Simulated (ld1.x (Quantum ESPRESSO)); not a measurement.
What one change does to a pseudopotential (At (Z = 85), TM)

ld1.x (Quantum ESPRESSO) 7.5 input, shortened:

```
&input
   title='At', zed=85., rel=1, dft='PBE', iswitch=3,
   config='[Xe] 4f14 5d10 6s1.75 6p5.25'
 /
 &inputp
   pseudotype=2, tm=.true., lloc=0,
   nlcc=.false.
 /
2
6P  2  1   5.25   0.00  1.95  1.95  0.0
6S  1  0   1.75   0.00  1.75  1.75  0.0
 &test
   configts(1)='6s1.75 6p5.25'
 /
```

Change: core correction a·sin(br)/r model core inside 2.14 bohr.

Cutoffs: the cutoffs (Ry, on a coarse ladder) from which the occupation-weighted sum of valence levels, in a spherical-Bessel basis at the reference potential, stays within 10 and 1 mRy of its value at 400 Ry; they do not see the model core or the augmentation charge, which bear on the density cutoff. Errors are all-electron minus pseudo energies relative to the spin-unpolarised reference configuration.

Problem. Predict the effect on cutoff, ghosts and configuration errors.

Solution. The potential gets neither clearly harder nor softer (35 Ry and 60 Ry → 35 Ry and 60 Ry); of the 7 tests that both files solve, the error grows in 5 and shrinks in 2 by more than 15 % and 0.3 meV (median size 5.6 → 18.7 meV); neither file shows a bound ghost. A model core, the more so a compact one, raises the density cutoff, which this test does not measure.

| quantity | base | changed |
| --- | --- | --- |
| cutoff, loose | 35 Ry | 35 Ry |
| cutoff, tight | 60 Ry | 60 Ry |
| bound ghosts | none | none |
| error for 6s2 6p5, meV [ΔE -3.19 eV] | +1.0 | +0.1 |
| error for 6s2 6p4, meV [ΔE 7.30 eV] | -5.6 | -9.0 |
| error for 6s2 6p3, meV [ΔE 26.00 eV] | -25 | -47 |
| error for 6s1 6p5, meV [ΔE 20.84 eV] | -2.0 | -19 |
| error for 6s2 6p2, meV [ΔE 53.63 eV] | -64 | -150 |
| error for 6s2 6p5.3, meV [ΔE -4.86 eV] | +1.8 | +0.7 |
| error for 6s2 6p1, meV [ΔE 90.74 eV] | -107 | -361 |
| s: phases at 2.15 bohr within 0.05 rad from the reference energy up to (Ry; the scan ends near 5) | 3.6 | 3.6 |
| p: phases at 2.15 bohr within 0.05 rad from the reference energy up to (Ry; the scan ends near 5) | 4.5 | 4.5 |

Run times: of two timed runs behind this, the shorter took 1.6 s of wall time and the longer 2.4 s, on one thread (processor not recorded).
